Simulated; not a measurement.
nido-2,3-C2B4H8 (F for H, site a on B) (C₂H₇B₄F). Total charge 0; singlet. Geometry B3LYP-D4/def2-SVP, basis def2-TZVP.

```
run  HOMO (eV)  LUMO (eV)
  A     -10.06       1.64
  B      -7.55      -0.54
  C      -6.47      -1.47
  D      -8.78       0.58
  E      -7.15      -0.92
  F      -6.65      -1.26
```

LC-ωPBE has ω = 0.4 bohr⁻¹. HSE06 is defined as in plane-wave codes, on full-range PBE exchange.

The runs used CAM-B3LYP, HSE06, LC-ωPBE, PBE, PBE0, r2SCAN. Estimate which is which.

A LC-ωPBE (range-separated); B PBE0 (25 % exact exchange); C PBE (0 % exact exchange); D CAM-B3LYP (range-separated); E HSE06 (range-separated); F r2SCAN (0 % exact exchange). Exact exchange lowers occupied and raises empty levels; among semilocal functionals meta-GGAs tend to open the gap a little, and such runs are hard to tell apart. The gap grows from 5.00 eV (PBE) to 11.70 eV (LC-ωPBE).

Time and hardware: 6 timed runs behind this (inputs of 14 atoms) needed 3.2 to 5.5 s of wall time each (median 3.8 s), on 4 threads of Arm Neoverse V1. For example: LC-wPBE/def2-TZVP single point, 3.2 s. The hosts were shared, so the times are rough. The program was a development build.
